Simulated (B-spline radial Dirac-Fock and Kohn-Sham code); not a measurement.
**Magnetic form factor of the 5d shell of No³¹⁺**

System: nobelium as No³¹⁺ in the configuration [Xe] 4f14 5d3.

These are calculated numbers from an atomic code on a B-spline grid; the model is relativistic Hartree-Fock (Dirac-Fock) wave functions, averaged over the configuration. ⟨j_K⟩ is the integral of the 5d radial density with the spherical Bessel function j_K(4πsr), s = sin θ/λ.

| s (Å⁻¹) | ⟨j0⟩ | ⟨j2⟩ | ⟨j4⟩ |
| --- | --- | --- | --- |
| 0 | 1.0000 | 0.0000 | 0.0000 |
| 0.05 | 0.9920 | 0.0032 | 0.0000 |
| 0.1 | 0.9685 | 0.0125 | 0.0001 |
| 0.15 | 0.9302 | 0.0276 | 0.0003 |
| 0.2 | 0.8788 | 0.0474 | 0.0008 |
| 0.25 | 0.8161 | 0.0709 | 0.0019 |
| 0.3 | 0.7444 | 0.0970 | 0.0038 |
| 0.35 | 0.6664 | 0.1241 | 0.0067 |
| 0.4 | 0.5846 | 0.1509 | 0.0108 |
| 0.45 | 0.5017 | 0.1760 | 0.0163 |
| 0.5 | 0.4201 | 0.1984 | 0.0231 |
| 0.6 | 0.2694 | 0.2312 | 0.0406 |
| 0.7 | 0.1456 | 0.2443 | 0.0621 |
| 0.8 | 0.0555 | 0.2372 | 0.0850 |
| 0.9 | -0.0002 | 0.2129 | 0.1063 |
| 1 | -0.0259 | 0.1767 | 0.1231 |
| 1.1 | -0.0288 | 0.1349 | 0.1334 |
| 1.2 | -0.0170 | 0.0933 | 0.1360 |
| 1.4 | 0.0223 | 0.0270 | 0.1199 |
| 1.6 | 0.0518 | -0.0058 | 0.0854 |

Radial moments of the shell: ⟨r²⟩ = 0.4336, ⟨r⁴⟩ = 0.2602, ⟨r⁶⟩ = 0.1974 in powers of bohr.
